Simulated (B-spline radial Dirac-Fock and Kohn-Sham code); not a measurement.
Binding energies of Bk⁵⁹⁺ at several levels of theory

System: Bk⁵⁹⁺, 1s2 2s2 2p6 3s2 3p6 3d10 4s2 4p6 4d2.

The density-functional columns are spherical, spin-unpolarised Dirac-Kohn-Sham results without Breit or QED terms: −ε is minus the orbital energy of the initial state and ΔSCF the difference of two total energies. The reference in the last column comes from relaxed Dirac-Fock hole states (ΔSCF) with Breit and QED corrections and a finite nucleus. All numbers are from a radial B-spline solver, in eV; a selection of levels is shown. For the 1s level of heavy atoms much of the gap between ΔSCF and the reference is the Breit and QED part, -891.9 eV here; for other levels the error of the functional can be larger.

```
     level    LDA −ε  LDA ΔSCF  Dirac-Fock
    K (1s)  135011.4  135894.5    135000.3
   L1 (2s)   28483.3   28685.7     28701.2
L2 (2p1/2)   27677.7   27933.8     27812.0
L3 (2p3/2)   22679.8   22880.4     22867.9
   M1 (3s)    9708.0    9790.3      9852.6
M2 (3p1/2)    9344.3    9432.2      9460.0
M3 (3p3/2)    8140.6    8217.8      8256.1
M4 (3d3/2)    7579.0    7668.6      7662.7
M5 (3d5/2)    7339.5    7425.7      7427.0
   N1 (4s)    4576.4    4619.2      4633.6
N2 (4p1/2)    4412.8    4456.5      4446.4
N3 (4p3/2)    4007.6    4047.3      4045.5
 N4,5 (4d)    3711.5    3752.6      3746.6
```

Values without a named source are computed, but for edge energies of neutral atoms, which are taken from tables.
